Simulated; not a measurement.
Problem. These are the eigenvalues of the occupied orbitals of an atom or ion with whole-number occupations (hartree). Calculated with a radial shooting solver on a logarithmic mesh with Libxc functionals: scalar-relativistic Kohn-Sham, PBEsol, spin-polarised, spherical densities, finite nucleus; Fermi nuclear charge, rms radius of each element as measured or else 0.836 A^(1/3) + 0.57 fm.

1s up: -4729.039
1s down: -4729.037
2s up: -899.7640
2s down: -899.7622
2p up: -736.6241
2p down: -736.6219
3s up: -230.9793
3s down: -230.9532
3p up: -186.1334
3p down: -186.1060
3d up: -149.6136
3d down: -149.5917
4s up: -60.97278
4s down: -60.95426
4p up: -46.34045
4p down: -46.32409
4d up: -32.45773
4d down: -32.43966
4f up: -18.06527
4f down: -18.03863
5s up: -14.53212
5s down: -14.44839
5p up: -9.91752
5p down: -9.81093
5d up: -5.29188
5d down: -5.16280
6s up: -2.95648
6s down: -2.81085
6p up: -1.84906
6p down: -1.72873
5f up: -1.12869
5f down: -0.98788

Which element is it, and in what charge state? The configuration may be excited. Open shells, if any, are filled with parallel spins first.

Solution. Z = 96, curium, charge +3: Cm3+ in [Hg] 5f8 6p5. The list shows which subshells hold electrons but not how many an open one holds; the 1s level, -4729 hartree, gives Z - s = 97.3 by -(Z - s)^2/2, which with screening and relativity narrows Z to a few neighbours, and the depths of the outer levels then fix element, charge and occupations together.

The calculation behind this took 0.36 s of wall time on one thread (processor not recorded).
